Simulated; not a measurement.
Values are calculated unless marked as measured or tabulated.
Task: These are the eigenvalues of the occupied orbitals of an atom or ion with whole-number occupations (hartree). Level of theory: non-relativistic Kohn-Sham, TPSS, spin-unpolarised, spherical densities, point nucleus; meta-GGA in the generalised Kohn-Sham scheme (a radial shooting solver on a logarithmic mesh with Libxc functionals).

| orbital | eigenvalue |
|---|---|
| 1s | -3132.837 |
| 2s | -534.0183 |
| 2p | -514.9169 |
| 3s | -130.9632 |
| 3p | -121.8260 |
| 3d | -104.8265 |
| 4s | -31.49080 |
| 4p | -27.40508 |
| 4d | -19.86271 |
| 4f | -9.60085 |
| 5s | -6.56274 |
| 5p | -5.09608 |
| 5d | -2.62044 |
| 6s | -1.26729 |
| 6p | -0.90548 |

Which element is it, and in what charge state? The configuration may be excited.

Result: Z = 85, astatine, charge +2: At2+ in [Xe] 4f13 5d10 6s2 6p4. The list shows which subshells hold electrons but not how many an open one holds; the 1s level, -3132.8 hartree, gives Z - s = 79.2 by -(Z - s)^2/2, which with screening narrows Z to a few neighbours, and the depths of the outer levels then fix element, charge and occupations together.

Cost: the calculation behind this took 0.16 s on one thread (processor not recorded).
